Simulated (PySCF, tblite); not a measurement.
Isomers of C6H9FS, one GFN2-xTB conformer each. Single-point energies are computed at PBE0/pcSseg-1 (PySCF, gas phase, no added dispersion term), electronic only.

```json
{"SMILES": "FC[C@H]1CCC(=S)C1", "GFN2-xTB relative energy (kcal/mol)": "0.0"}
{"SMILES": "CC[C@H]1C=C(F)SC1", "GFN2-xTB relative energy (kcal/mol)": "8.7"}
{"SMILES": "C#CC[C@H](F)CSC", "GFN2-xTB relative energy (kcal/mol)": "47.1"}
```

Conformers: `[F:1][CH2:2][C@H:3]1[CH2:4][CH2:5][C:6](=[S:7])[CH2:8]1` with F1–C2–C3–C4 -59°, C2–C3–C4–C5 160°, C3–C4–C5–C6 -30°, C4–C5–C6–S7 -170°, C5–C6–C8–C3 13°; `[CH3:1][CH2:2][C@H:3]1[CH:4]=[C:5]([F:6])[S:7][CH2:8]1` with C1–C2–C3–C4 64°, C2–C3–C4–C5 101°, C4–C5–S7–C8 11°, C5–S7–C8–C3 -21°, C2–C3–C8–S7 -95°; `[CH:1]#[C:2][CH2:3][C@H:4]([F:5])[CH2:6][S:7][CH3:8]` with C2–C3–C4–F5 -174°, C3–C4–C6–S7 -139°, C4–C6–S7–C8 81°.

Question: What does PBE0/pcSseg-1 give for the same structures?

Answer: 
| SMILES | PBE0/pcSseg-1 E (Eh) | PBE0/pcSseg-1 (kcal/mol) | GFN2-xTB (kcal/mol) | point group |
| --- | --- | --- | --- | --- |
| FC[C@H]1CCC(=S)C1 | -731.50569 | 0.0 | 0.0 | C1 |
| CC[C@H]1C=C(F)SC1 | -731.49396 | 7.4 | 8.7 | C1 |
| C#CC[C@H](F)CSC | -731.43572 | 43.9 | 47.1 | C1 |

Both levels put the same isomer lowest; measured from each level's own lowest isomer, the values differ by up to 3.2 kcal/mol (C#CC[C@H](F)CSC: 47.1 against 43.9). As drawn, the lowest has a C=S bond, which the highest lacks; the highest has a C≡C bond, which the lowest lacks.

Question: Which frontier levels, dipoles and rotational constants go with these structures?

Answer: 
```json
{"SMILES": "FC[C@H]1CCC(=S)C1", "HOMO (eV, PBE0/pcSseg-1)": "-6.23", "LUMO (eV)": "-1.94", "dipole (D)": "3.48", "A, B, C (MHz)": "3807, 921.4, 824.2"}
{"SMILES": "CC[C@H]1C=C(F)SC1", "HOMO (eV, PBE0/pcSseg-1)": "-6.15", "LUMO (eV)": "0.26", "dipole (D)": "2.71", "A, B, C (MHz)": "2730, 1248, 960.1"}
{"SMILES": "C#CC[C@H](F)CSC", "HOMO (eV, PBE0/pcSseg-1)": "-6.47", "LUMO (eV)": "0.68", "dipole (D)": "2.60", "A, B, C (MHz)": "1857, 1347, 837.0"}
```

Question: What happens when harmonic zero-point energies from GFN2-xTB frequencies are added?

Answer: 
```
           SMILES  ZPE (kcal/mol)  electronic (kcal/mol)  with ZPE (kcal/mol)
FC[C@H]1CCC(=S)C1            85.9                    0.0                  0.0
CC[C@H]1C=C(F)SC1            85.3                    7.4                  6.7
  C#CC[C@H](F)CSC            82.2                   43.9                 40.2
```

The zero-point energies span 3.7 kcal/mol. The order is unchanged.

Question: As an exercise, what shares would exp(−E/RT) give at 1000 K from these electronic energies alone (no entropy, no degeneracies)?

Answer: RT = 1.987 kcal/mol: FC[C@H]1CCC(=S)C1 97.6 %, CC[C@H]1C=C(F)SC1 2.4 %, C#CC[C@H](F)CSC under 0.1 %.

Wall times with 17 atoms in the input, where recorded: PBE0/pcSseg-1 NMR shielding in PySCF (3 runs), 27 to 36 s each. They ran on one thread of Arm Neoverse V1 or Arm Neoverse V2 (where recorded). The times give a sense of scale. Some hosts were shared, so the times are rough.
